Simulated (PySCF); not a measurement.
## What settings do to a single point of [Pr(NH3)3]3+

The sound run of [Pr(NH3)3]3+ (singlet in the valence; each metal's 4f electrons, 2 of them, lie in its core potential, out of spins and levels) uses PySCF 2.14.0, RKS BP86, Pr lcecp-1-SVP with ECP48, N def2-SVP, H def2-SVP; non-relativistic Hamiltonian with scalar-relativistic core potentials where named; density fitting; no spin-orbit coupling, grid (50, 194), threshold 1e-8 Eh and 55 cycles, at the relaxed geometry:

```xyz
13

Pr    0.0000    0.0000    0.7302
N     2.4202   -0.0006    0.0104
H     3.1007   -0.2627    0.7622
H     2.6742   -0.6544   -0.7661
H     2.7945    0.9163   -0.3273
N    -1.2096    2.0962    0.0104
H    -1.3228    2.8166    0.7622
H    -0.7704    2.6431   -0.7661
H    -2.1907    1.9620   -0.3273
N    -1.2106   -2.0957    0.0104
H    -1.7779   -2.5539    0.7622
H    -1.9038   -1.9887   -0.7661
H    -0.6037   -2.8782   -0.3273
```

There Pr1 has a Mulliken charge of 1.79 e and the dipole about the centre of mass is 2.21 D. Each run below changes one thing and starts from free metal ions and neutral atoms unless it says otherwise; with 55 cycles, smearing, a level shift and second-order steps follow where DIIS fails, and their cycles count. Energy shifts count from the sound run. On f atoms grids over 110 angular points are at least (60, 302).

```csv
change,outcome,cycles,energy shift (eV),largest force component (eV/Å),charge on Pr1 (e),dipole about the centre of mass (D)
threshold 1e-05,converged,7,0.0000,0.01,1.79,2.22
"grid (30, 86)",converged,10,0.0147,0.03,1.79,2.21
"spin (2S) set to 8, limit 74 cycles",not converged,74,–,–,–,–
start from a density of up to 30 smeared cycles (not counted),converged,6,0.0000,0.01,1.79,2.21
```

Problem. How does the run with this change end: charge changed by +4, spin kept, limit 68 cycles?

Solution. outcome not converged, cycles 68.

Forces carry noise of the integration grid, about 0.01 to 0.03 eV/Å.

An lcecp potential fixes the number of 4f electrons, so in runs with it no electron can move into or out of that shell.

Time and hardware: 7 timed runs behind this (inputs of 13 atoms; 2 unconverged or failed) lasted 6 s to 1.9 min of wall time each (median 20 s), on 2 threads of Arm Neoverse V1. The hosts were shared with other jobs.
